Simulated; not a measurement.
FH4NOSSn, SMILES `[NH2][Sn]([OH])([F])[SH]`. Charge 0, multiplicity 1. Sn takes the def2 core potential.

Cartesian coordinates in Å:
```
N -1.0138 -1.4490 0.4875
Sn 0.1061 0.1168 -0.0108
O 1.3556 0.2872 1.4652
F -0.8225 1.8045 -0.0730
S 1.0266 -0.0465 -2.1902
H -1.3248 -1.4300 1.4503
H -1.8106 -1.5984 -0.1167
H 1.8575 1.1062 1.4471
H 0.6260 1.2092 -2.4594
```

**Question.** List the harmonic frequencies (cm⁻¹, unscaled) at PBE0-D4/def2-TZVP. (Estimate.)

**Answer.** Computed: 58, 120, 130, 143, 164, 175, 200, 225, 372, 515, 603, 649, 667, 722, 850, 886, 1559, 2705, 3553, 3656, 3891.

**Question.** Is this a minimum?

**Answer.** Yes, all 21 modes are real.

**Question.** Give the ideal-gas thermochemistry at 298.15 K and 1 bar (rigid rotor, harmonic oscillator; point group C1, symmetry number 1).

**Answer.** Zero-point energy 130.7 kJ/mol; H(298) − E = 157.2 kJ/mol; entropy 400.1 J/(mol·K), of which translation 175.2, rotation 117.4, vibration 107.6; G(298) − E = 37.9 kJ/mol. Modes under 100 cm⁻¹ are hindered rotations or soft bends, so the harmonic entropy is rough.

**Question.** And at 400, 500, 600, 800 and 1000 K?

**Answer.** 
```csv
T (K),H − E (kJ/mol),S (J/mol/K),G − E (kJ/mol)
400,171.0,439.8,-4.9
500,185.6,472.4,-50.5
600,201.0,500.4,-99.2
800,233.3,546.8,-204.1
1000,267.2,584.5,-317.4
```

**Question.** Rotational constants (cm⁻¹)?

**Answer.** 0.09491, 0.05869, 0.05546.

Wall times of runs on this molecule (9 atoms): PBE0-D4/def2-TZVP relaxation, 73 s; PBE0-D4/def2-TZVP vibrational analysis, 2.4 min. They ran on 4 threads of Arm Neoverse V1. The hosts were shared with other jobs. The program was a development build.
